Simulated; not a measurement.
## Ligand exchange: C4H9N + KOH → C4H8O + KNH2

Species: C4H9N (cyclobutylamine) `NC1CCC1`, singlet; KOH `[OH][K]`, singlet; C4H8O `OC1CCC1`, singlet; KNH2 `[NH2][K]`, singlet. The partners trade NH2 for OH: C–NH2 and K–OH bonds give way to C–OH and K–NH2.

Shapes, held fixed at every level: PBE0-D4/def2-TZVP. Flexible molecules stand in one conformer, not always the lowest. Programs: an electronic-structure code. The zero-point and thermal change to 298 K, harmonic and unscaled (PBE0-D4/def2-TZVP), is -5.7 kJ/mol.

Task: Estimate ΔH(298 K) of this reaction.

Result: The highest level, CCSD(T)/def2-TZVPP, gives ΔH(298 K) = +81.6 kJ/mol; the levels span +81.6 to +89.5. The column of differences is taken from that level and isn't an error. No measured value is set beside it here. Correlated rows may include outer-core shells of K, which these sets cover unevenly. Core time is wall time times threads, on shared x86 and Arm servers, and rough.

```csv
level,kind,ΔH(298 K) (kJ/mol),less CCSD(T)/def2-TZVPP,core time (sum over the molecules)
B3LYP-D4/def2-TZVPP,global hybrid,+84.7,+3.1,39 s
BHLYP-D4/def2-TZVPP,global hybrid,+86.0,+4.4,26 s
r2SCAN0-D4/def2-TZVPP,global hybrid,+84.9,+3.3,41 s
wB97M-V/def2-TZVPP,range-separated hybrid,+83.6,+2.0,1.7 min
B2PLYP/def2-TZVPP,double hybrid,+84.6,+3.0,49 s
CCSD/def2-SVP,coupled cluster or CI,+89.5,+7.9,–
CCSD(T)/def2-TZVPP,coupled cluster or CI,+81.6,0.0,24 min
```

Run times: 32 timed runs behind this (inputs of 3 to 14 atoms) took 0.45 s to 3.5 min of wall time each (median 4 s), on 2 to 4 threads of Arm Neoverse V1 or Arm Neoverse V2 (where recorded). Among them: BHLYP-D4/def2-TZVPP single point (4 runs), 1.2 to 2.9 s each; CCSD(T)/def2-TZVPP single point (4 runs), 1.5 s to 3.5 min each. This isn't a like-for-like benchmark. Some hosts were shared, so the times are rough. The program was a development build.
